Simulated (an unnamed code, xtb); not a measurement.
Worked example: C2H3BrO + CH3FO → C2H4O2 + CH2BrF

Species: C2H3BrO (acetyl bromide) `CC(=O)Br`, singlet; CH3FO `OCF`, singlet; C2H4O2 `CC(=O)O`, singlet; CH2BrF `FCBr`, singlet. The partners trade Br for OH; both sit on C, so the bond types are kept.

Shapes, held fixed at every level: PBE0-D4/def2-TZVP. Flexible molecules stand in one conformer, not always the lowest. Programs: unnamed code, xtb 6.7.1. The zero-point and thermal change to 298 K, harmonic and unscaled (PBE0-D4/def2-TZVP), is +0.4 kJ/mol.

At CCSD(T)/def2-TZVPP; 1 Eh = 2625.50 kJ/mol:

```
species   energy (Eh)
C2H3BrO  -2725.716413
  CH3FO   -214.704475
 C2H4O2   -228.759783
 CH2BrF  -2711.672087
```

Question: Work out ΔH(298 K) of the reaction at this level.

Answer: 
1. Products less reactants: (-228.759783) + (-2711.672087) − [(-2725.716413) + (-214.704475)] = -0.010982 Eh = -28.8 kJ/mol.
2. With the thermal change: -28.8 + (+0.4) = -28.4 kJ/mol.

Other levels give -42.8 (HF/def2-SVP) to -23.0 kJ/mol (PBE-D4/def2-TZVPP). No measured value is set beside it here. Relativity is left out for Br unless named. Correlated rows may include outer-core shells of Br, which these sets cover unevenly.

Hardware: 1 to 4 threads of various AMD EPYC and Intel Xeon processors (where recorded). Some hosts were shared, and the unnamed code was a development build.
